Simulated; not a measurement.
Computed with an electronic-structure code on PBE0-D4/def2-TZVP structures; ΔE is electronic, products minus reactants. CCSD(T)/CBS is the MP2 limit (def2-TZVPP, def2-QZVPP) plus CCSD(T) − MP2 in def2-TZVPP, frozen cores. This one scheme is used for every species. For Ga, Se outer-core shells are correlated without core-valence functions, which leaves a few kJ/mol of doubt a bond. Scalar relativity is left out up to krypton. One conformer a species, not always the lowest. Close contacts that the SMILES don't draw, and that count in the energies: Ga···O 2.10 Å in `[CH3][Al]([OH])[Se][GaH2]`.

`[CH3][Al]([OH])[SH]` + `[GaH2][SeH]` → `[CH3][Al]([OH])[Se][GaH2]` + H₂S  (ligand exchange at the Al–S bond)

```
                    species  MP2/def2-SVP energy (Eh)
      `[CH3][Al]([OH])[SH]`                -755.44166
              `[GaH2][SeH]`               -4324.77524
`[CH3][Al]([OH])[Se][GaH2]`               -4681.52955
                        H₂S                -398.70951
```

Task: Work out ΔE.

Result: ΔE = (-4681.52955) + (-398.70951) − (-755.44166) − (-4324.77524) = -0.02216 Eh = -58.2 kJ/mol. CCSD(T)/CBS gives -43.7 kJ/mol.

Largest T1 diagnostic among the species: 0.012.

Leaving LDA and LC-ωPBE aside and taking each functional with its dispersion term where it has one, the values, not all of them listed here, spread over 20.9 kJ/mol, from PBE-QIDH to BLYP-D4. LDA lies −17.8 kJ/mol from PBE without D4. At CCSD(T), def2-SVP lies −11.1 kJ/mol from the extrapolated value and def2-TZVPP −2.1 kJ/mol. In def2-TZVPP, CCSD(T) changes the Hartree–Fock value by −13.5 kJ/mol (the triples alone add −2.3 kJ/mol) and MP2 changes it by −16.5 kJ/mol.

Wall times of runs on species here (3 to 11 atoms): BLYP-D4/def2-TZVPP single point (4 runs), 0.2 to 7 s each on 2 threads, plus one NVIDIA H100 GPU for one of the runs; PBE0-D4/def2-TZVP vibrational analysis (4 runs), 2.9 s to 3.2 min each on 2 threads, plus one NVIDIA H100 GPU for one of the runs. The processor was AMD EPYC 7R13 (where recorded). Some hosts and some GPUs were shared, and the program was a development build.
